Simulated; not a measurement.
Results of a calculation; reference values are marked as such.
All-electron atom: Es I in [Rn] 5f11 6d1 7s1 (not the ground configuration). Code: a radial shooting solver on a logarithmic mesh with Libxc functionals. Model: Dirac Kohn-Sham, PBE, spin-unpolarised, spherical densities, finite nucleus; open shells are shared between the two j in proportion to 2j + 1; Fermi nuclear charge, rms radius 5.85 fm (estimated from 0.836 A^(1/3) + 0.57 fm).

Normalised radial functions P(r) = r R(r) (large component), r in bohr:

```
   r/bohr * 6p3/2 (the largest magnitude, 0.833, reaches the edge; | marks zero)
 0.001168                             *
 0.001622                             *
 0.002269                             *
 0.003176                             *
 0.004409                             |*
 0.006169                             |*
 0.008564                             | *
  0.01198                             |  *
  0.01664                             |   *
  0.02328                             |    *
  0.03232                             |    *
  0.04522                             |  *
  0.06328                           * |
  0.08784                       *     |
   0.1229                       *     |
   0.1706                             | *
   0.2388                             |         *
   0.3315                             |   *
   0.4638                 *           |
   0.6439                 *           |
    0.901                             |       *
    1.261                             |                          *
     1.75                             |                          *
    2.449                             |               *
      3.4                             |     *
    4.758                             |*
    6.605                             *
    9.242                             *
    12.83                             *
    17.95                             *
```

6p3/2: eigenvalue -21.497 eV, 4 radial nodes at r = 0.0568, 0.159, 0.360, 0.802 bohr, <r> = 1.72 bohr, 90 % of the charge inside 2.52 bohr.

Timing: the calculation behind this needed 0.17 s on one thread (processor not recorded).
